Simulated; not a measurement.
OsCO tetrapyrazinoporphyrazine (C25H8N16OOs). Charge 0, multiplicity 1. Geometry r2SCAN-D4/def2-SVP; atoms count from 1.

Cartesian coordinates in Å:
```
C -3.8493 1.7722 -4.8871
C -4.0762 0.3822 -5.0080
N -3.5023 -0.5236 -4.2130
C -2.7032 0.0079 -3.2900
C -2.4758 1.3987 -3.1693
N -3.0406 2.3032 -3.9672
C -1.5537 1.5895 -2.0506
N -1.0927 2.7546 -1.6373
C -0.2315 2.9429 -0.6555
N 0.3402 1.9832 0.1589
C 1.2152 2.5581 1.0618
N 1.9479 1.9458 1.9724
C 2.0038 0.6428 2.1722
N 1.2963 -0.3426 1.5089
C 1.6373 -1.5976 1.9781
N 1.1780 -2.7630 1.5638
C 0.3144 -2.9511 0.5844
N -0.3094 -1.9863 -0.1844
C -1.1320 -2.5659 -1.1322
N -1.8622 -1.9533 -2.0447
C -1.9199 -0.6502 -2.2446
N -1.2663 0.3397 -1.5348
C -1.0480 -4.0153 -0.9550
N -1.6655 -4.9885 -1.6218
C -1.3626 -6.2121 -1.1825
C -0.4649 -6.4515 -0.1173
N 0.1607 -5.4753 0.5445
C -0.1498 -4.2548 0.1109
C 2.6290 -1.4122 3.0369
N 3.2437 -2.3207 3.7920
C 4.0896 -1.7925 4.6795
C 4.3169 -0.4026 4.7996
N 3.7061 0.5062 4.0360
C 2.8564 -0.0214 3.1571
C 1.1985 4.0013 0.8265
N 1.8659 4.9701 1.4505
C 1.5981 6.1904 0.9803
C 0.6997 6.4293 -0.0846
N 0.0382 5.4561 -0.7149
C 0.3002 4.2401 -0.2394
H -4.3509 2.4675 -5.5712
H -4.7523 0.0059 -5.7854
H -1.8462 -7.0570 -1.6879
H -0.2569 -7.4814 0.1979
H 4.6228 -2.4901 5.3369
H 5.0248 -0.0289 5.5493
H 2.1121 7.0330 1.4586
H 0.5212 7.4560 -0.4267
Os -0.1315 0.0115 0.1133
C -1.4975 0.1347 1.2893
O -2.3759 0.2149 2.0456
```

In the def2 sets Os takes a core potential; there is no spin–orbit coupling. Single mean-field runs in def2-SVP are fitted with def2-universal-jkfit.

(1) Estimate the Mulliken populations of the heavy atoms from the PBE0/def2-SVP orbitals of the program.

(2) And the Mayer bond orders between heavy atoms (over 0.3, the first 40 of 54)?

Answers

(1) 
```
atom  charge (e)  d electrons
  C1        0.04            –
  C2        0.04            –
  N3       -0.09            –
  C4       -0.03            –
  C5       -0.03            –
  N6       -0.09            –
  C7        0.19            –
  N8       -0.05            –
  C9        0.19            –
 N10       -0.47            –
 C11        0.19            –
 N12       -0.05            –
 C13        0.19            –
 N14       -0.47            –
 C15        0.19            –
 N16       -0.05            –
 C17        0.19            –
 N18       -0.47            –
 C19        0.19            –
 N20       -0.05            –
 C21        0.19            –
 N22       -0.47            –
 C23       -0.03            –
 N24       -0.09            –
 C25        0.04            –
 C26        0.04            –
 N27       -0.09            –
 C28       -0.03            –
 C29       -0.03            –
 N30       -0.09            –
 C31        0.04            –
 C32        0.04            –
 N33       -0.09            –
 C34       -0.03            –
 C35       -0.03            –
 N36       -0.09            –
 C37        0.04            –
 C38        0.04            –
 N39       -0.09            –
 C40       -0.03            –
Os49        0.64         6.55
 C50        0.18            –
 O51       -0.12            –
```
Mulliken values depend strongly on the basis.

(2) N10–Os49 0.59 (2.03 Å); N14–Os49 0.59 (2.03 Å); N18–Os49 0.59 (2.03 Å); N22–Os49 0.59 (2.03 Å); Os49–C50 1.45 (1.81 Å); C1–C2 1.32 (1.41 Å); C1–N6 1.52 (1.34 Å); C2–N3 1.53 (1.33 Å); N3–C4 1.54 (1.33 Å); C4–C5 1.31 (1.41 Å); C4–C21 1.03 (1.46 Å); C5–N6 1.54 (1.33 Å); C5–C7 1.03 (1.46 Å); C7–N8 1.57 (1.32 Å); C7–N22 1.16 (1.38 Å); N8–C9 1.57 (1.32 Å); C9–N10 1.16 (1.38 Å); C9–C40 1.03 (1.46 Å); N10–C11 1.16 (1.38 Å); C11–N12 1.57 (1.32 Å); C11–C35 1.03 (1.46 Å); N12–C13 1.57 (1.32 Å); C13–N14 1.16 (1.38 Å); C13–C34 1.03 (1.46 Å); N14–C15 1.16 (1.38 Å); C15–N16 1.57 (1.32 Å); C15–C29 1.03 (1.46 Å); N16–C17 1.57 (1.32 Å); C17–N18 1.16 (1.38 Å); C17–C28 1.03 (1.46 Å); N18–C19 1.16 (1.38 Å); C19–N20 1.57 (1.32 Å); C19–C23 1.03 (1.46 Å); N20–C21 1.57 (1.32 Å); C21–N22 1.16 (1.38 Å); C23–N24 1.54 (1.33 Å); C23–C28 1.31 (1.41 Å); N24–C25 1.53 (1.33 Å); C25–C26 1.32 (1.41 Å); C26–N27 1.52 (1.34 Å).
